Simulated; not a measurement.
Ideal-gas functions of C₂H₄SeSi (`C#C[Se][SiH3]`) at 600 K and 1 bar, from a frequency run at PBE0-D4/def2-TZVP.

Molar mass 135.1 g/mol, point group Cs (symmetry number 1), electronic degeneracy 1, moments of inertia 98.365, 185.319, 277.716 u Å². Harmonic wavenumbers (cm⁻¹, unscaled): 91, 127, 329, 342, 388, 577, 583, 601, 614, 703, 892, 924, 947, 2159, 2234, 2254, 2257, 3478.

Use S(trans) = R[1.5 ln M + 2.5 ln T − 1.1517]; rotational temperatures θ = 24.2544 K / I; S(rot) = R[ln(√π/σ · √(T³/θAθBθC)) + 1.5]; for each mode x = 1.438777 ν̃/T, S = R[x/(eˣ − 1) − ln(1 − e⁻ˣ)] and H = RT x/(eˣ − 1); 1 cm⁻¹ = 0.0119627 kJ/mol; R = 8.31446 J/(mol·K).

By hand: the entropy, in J/(mol·K).

Translation 184.6. Rotation: θ = 0.2466, 0.1309, 0.0873 K, giving 121.4. Vibration, mode by mode: 20.99, 18.23, 10.50, 10.19, 9.21, 6.25, 6.17, 5.96, 5.81, 4.89, 3.42, 3.22, 3.08, 0.29, 0.25, 0.24, 0.24, 0.02, in all 109.0. Electronic 0.0. Sum 415.0 J/(mol·K).

By hand: H − E and G − E in kJ/mol, counted from the electronic energy.

Zero-point energy ½ × 19500 × 0.0119627 = 116.6; thermal vibration 33.8; translation, rotation and pV give 4 RT = 20.0. H − E = 170.4 kJ/mol, and G − E = 170.4 − 600 × 415.0/1000 = -78.6 kJ/mol.

Vibration gives 26 % of the entropy, 39.2 J/(mol·K) of it from the modes under 150 cm⁻¹: soft modes count most, and the harmonic formula is weakest for them.

Wall-clock times of runs on this molecule (8 atoms): PBE0-D4/def2-TZVP relaxation, 23 s; PBE0-D4/def2-TZVP vibrational analysis, 2.3 min. They ran on 2 threads of Arm Neoverse V2. The hosts were shared, and the program was a development build.
